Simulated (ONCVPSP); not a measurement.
## Pseudopotential generation for Yb: ONCV, PBEsol, scalar-relativistic.

```
Element                 : Yb
Generator               : ONCVPSP 4.0.1
Type                    : optimised norm-conserving Vanderbilt (ONCV)
Functional              : PBEsol
Relativity              : scalar-relativistic
Frozen core             : [Kr] 4d10 5s2
Valence charge          : 22
Reference configuration : 4f14 5p6 5d1 6s1
Partial waves           : 6s: rc 3.35 bohr, ncon 4, nbas 9, qcut 1.8 1/bohr, 3 projectors, debl 3.3 Ha; 5p: rc 2.35 bohr, ncon 4, nbas 9, qcut 6.6 1/bohr, 3 projectors, debl 1.8 Ha; 5d: rc 2.45 bohr, ncon 4, nbas 8, qcut 4.1 1/bohr, 2 projectors, debl 2.9 Ha; 4f: rc 1.15 bohr, ncon 4, nbas 8, qcut 12.3 1/bohr, 2 projectors, debl 0.4 Ha
Local potential         : polynomial inside 0.95 bohr (lpopt 5, dvloc0 2 Ha)
Core correction         : polynomial model core, fcfact 0.35
```

All-electron outer shells of the reference configuration (PBEsol, scalar-relativistic, ld1.x):

```tsv
shell	level (eV)	outermost node (bohr)	outermost maximum (bohr)
5s	-54.65	0.58	1.07
5p	-27.19	0.62	1.24
6s	-3.98	1.47	3.28
4f	-2.80	–	0.49
5d	-0.70	0.70	2.17
```

Task: Is a potential produced?

Result: No. ONCVPSP 4.0.1 stopped with "sratom123: lschfb convergence ERROR n,l,iter= 4 3 2": the all-electron bound-state solver failed for one shell.

Time and hardware: the ONCVPSP run behind this lasted 0.03 s of wall time on one thread (processor not recorded).
